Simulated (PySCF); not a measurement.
Someone meant to run HF/STO-3G in PySCF on C₅H₁₄O₂Si, charge +1, doublet, geometry from GFN2-xTB (a state made from the parent by changing its charge; the spin is typed, not shown lowest).

The PySCF input:
```python
from pyscf import gto, scf

mol = gto.M(
    atom='''
Si   -0.13292347   -0.88235294    0.77244169
C    -1.15845129   -3.68568997   -1.40553496
O    -1.89579574    1.50567553    0.24294274
C    -4.32555462    2.46963468    0.68370497
C    -5.90828739    0.87463636    2.44769618
O     2.75511381   -0.37908104    0.09360533
C     4.45252938    1.31084642   -1.01350693
C     6.51634762   -0.06815076   -2.43768774
H    -0.03353355   -1.85077020    3.35090324
H    -1.36104098   -2.97677277   -3.31845126
H    -2.93845842   -4.43740432   -0.73349051
H     0.29134690   -5.12626248   -1.32574675
H    -4.06727133    4.37871623    1.45365529
H    -5.25015372    2.67060711   -1.16233486
H    -6.22101115   -0.99687551    1.65741177
H    -7.72837871    1.77572800    2.74202452
H    -4.97177200    0.66829951    4.26711972
H     3.43339630    2.64070393   -2.23277913
H     5.29178274    2.42666342    0.52906392
H     5.71511907   -1.13163369   -4.00551121
H     7.87398135    1.28362368   -3.17136293
H     7.49287563   -1.39209753   -1.20509914
''',
    basis='sto-3g',
    charge=1,
    spin=1,
    verbose=3,
)

mf = scf.UHF(mol)
mf.kernel()
```

What the program printed (banner, timings and long lists left out):

```
SCF not converged.
SCF energy = -624.379031777725 after 50 cycles  <S^2> = 4.5757924  2S+1 = 4.3935373
```

Q: Why isn't this the intended calculation, and what should change?

A: Coordinates in bohr were typed where the program reads ångström. The run doesn't converge: `SCF not converged.`. Mend: convert the coordinates to ångström or declare the unit.
```diff
     atom='''
-Si   -0.13292347   -0.88235294    0.77244169
-C    -1.15845129   -3.68568997   -1.40553496
-O    -1.89579574    1.50567553    0.24294274
-C    -4.32555462    2.46963468    0.68370497
-C    -5.90828739    0.87463636    2.44769618
-O     2.75511381   -0.37908104    0.09360533
-C     4.45252938    1.31084642   -1.01350693
-C     6.51634762   -0.06815076   -2.43768774
-H    -0.03353355   -1.85077020    3.35090324
-H    -1.36104098   -2.97677277   -3.31845126
-H    -2.93845842   -4.43740432   -0.73349051
-H     0.29134690   -5.12626248   -1.32574675
-H    -4.06727133    4.37871623    1.45365529
-H    -5.25015372    2.67060711   -1.16233486
-H    -6.22101115   -0.99687551    1.65741177
-H    -7.72837871    1.77572800    2.74202452
-H    -4.97177200    0.66829951    4.26711972
-H     3.43339630    2.64070393   -2.23277913
-H     5.29178274    2.42666342    0.52906392
-H     5.71511907   -1.13163369   -4.00551121
-H     7.87398135    1.28362368   -3.17136293
-H     7.49287563   -1.39209753   -1.20509914
+Si   -0.07034007   -0.46692107    0.40875854
+C    -0.61302602   -1.95038314   -0.74377707
+O    -1.00321190    0.79676918    0.12855976
+C    -2.28898493    1.30687439    0.36180109
+C    -3.12653104    0.46283763    1.29526504
+O     1.45794344   -0.20060105    0.04953381
+C     2.35617708    0.69367005   -0.53632477
+C     3.44830266   -0.03606383   -1.28996880
+H    -0.01774519   -0.97938541    1.77322163
+H    -0.72023187   -1.57524031   -1.75604878
+H    -1.55496523   -2.34817324   -0.38814646
+H     0.15417414   -2.71270128   -0.70155497
+H    -2.15230730    2.31711684    0.76924125
+H    -2.77826170    1.41322442   -0.61508112
+H    -3.29201733   -0.52752380    0.87706454
+H    -4.08968189    0.93967479    1.45101689
+H    -2.63094844    0.35364887    2.25806251
+H     1.81687508    1.39740034   -1.18153583
+H     2.80029083    1.28413498    0.27996857
+H     3.02431077   -0.59883476   -2.11962525
+H     4.16673149    0.67926440   -1.67821299
+H     3.96505903   -0.73666629   -0.63771100
 ''',
```
The mended run converges to -628.27576 Eh.
